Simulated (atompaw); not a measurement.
# PBE PAW (atompaw) dataset for praseodymium, non-relativistic all-electron reference.

atompaw 4.2.0.5 was run on this input:

```
Pr 59
GGA-PBE loggrid 2001 logderivrange -5 5 251
6 6 5 4 0 0
6 0 0
6 1 0
5 2 0
4 3 3
0 0 0
c
c
c
c
v
v
c
c
c
v
v
c
c
v
v
3
3.00 2.25 2.50 2.30
n
n
y
-0.55
n
y
0.05
n
custom rrkj vanderbiltortho besselshape
bessel
3.00
3.00
2.95
3.00
3.00
3.00
0.80
0.80
PWSCFOUT
UPFDX 0.0125d0 UPFXMIN -7.d0 UPFZMESH 59.d0
END
```

Command:

```bash
atompaw < Pr.input > Pr.log
```

Output (summary file):

```
[... start of the log left out ...]
         rc =    3.0171456802732606
        irc =         1514
   rc_shape =    2.2589353834508716
    rc_vloc =    2.5157836388707491
    rc_core =    2.3050115413727852
   Vloc: truncated form - Vps(r)=A.sin(qr)/r for r<rc
   Projector type: RRKJ pseudization + Vanderbilt ortho.
   Bessel compensation charge shape zeroed at   2.2589E+00

 Number of basis functions     8
 No.   n  nodes  l      Energy         Cp coeff         Occ
  1    5    4    0   -0.3499712E+01  0.7192768E+01  0.2000000E+01
  2    6    5    0   -0.9179625E+00 -0.1201229E+02  0.0000000E+00
  3    5    3    1   -0.2457717E+01 -0.1394359E+01  0.6000000E+01
  4    6    4    1   -0.6862077E+00 -0.1982545E+01  0.0000000E+00
  5    5    2    2   -0.1019832E+01  0.7314818E+05  0.0000000E+00
  6  999    3    2   -0.5500000E+00  0.2413538E+04  0.0000000E+00
  7    4    0    3   -0.1206639E+01 -0.1235846E+01  0.3000000E+01
  8  999    1    3    0.5000000E-01 -0.4292399E+01  0.0000000E+00

 Eigenvalues of overlap operator (in the basis of projectors):
    1       -2.12612834E+00
    2        6.52560602E-02
    3        1.28412401E-01
    4        1.15342761E+00
    5        7.52876509E+00
    6        1.24920531E+01
    7        4.41604117E+01
    8        3.17096869E+08

The overlap operator has at least one negative eigenvalue!
It might be not positive definite...
Program is stopping.
This probably means that your projectors are too similar
or that your PAW basis is incomplete.
Advice: try to change your input parameters (f.i. : reference energies).
```

The run stopped because the overlap operator built from these waves and projectors is not positive definite.

The run took about 1.2 s on one core of a shared server CPU.
